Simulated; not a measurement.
Basis sets compared for Sb5⁺. The state is a singlet with charge 1. Geometry PBE0-D4/def2-SVP. The program on 4 threads of AMD EPYC 7R43 on a shared host; times are rough, and most runs start from earlier orbitals.

```xyz
5

Sb   -1.203   -1.797   -1.432
Sb   -1.290    0.695    0.001
Sb    0.023   -1.937    0.888
Sb    1.481    0.775    1.326
Sb    0.989    2.264   -0.783
```

In the def2 sets Sb takes a core potential; there is no spin–orbit coupling. The restricted singlet is unstable towards broken spin symmetry in Hartree–Fock (as tested in another run); at PBE-D4/def2-SVP, PBE-D4/def2-TZVP, PBE0-D4/def2-SVP, PBE0-D4/def2-TZVP this wasn't settled. Another isomer (singlet) lies 1.78 eV lower at PBE0-D4/def2-TZVP; other spin states weren't run for this one.

| level | functions | energy (Eh) | HOMO (eV) | LUMO (eV) | wall time |
| --- | --- | --- | --- | --- | --- |
| PBE-D4/def2-SVP | 130 | -1201.1493 | -9.30 | -8.43 | 3 s |
| PBE0-D4/def2-SVP | 130 | -1201.1781 | -10.02 | -7.97 | 6.5 s |

Estimate the rows for PBE-D4/def2-TZVP (with forces), PBE0-D4/def2-TZVP.


| level | functions | energy (Eh) | HOMO (eV) | LUMO (eV) | wall time |
| --- | --- | --- | --- | --- | --- |
| PBE-D4/def2-TZVP (with forces) | 250 | -1201.1887 | -9.24 | -8.39 | 8 s |
| PBE0-D4/def2-TZVP | 250 | -1201.2163 | -9.94 | -7.89 | 20 s |
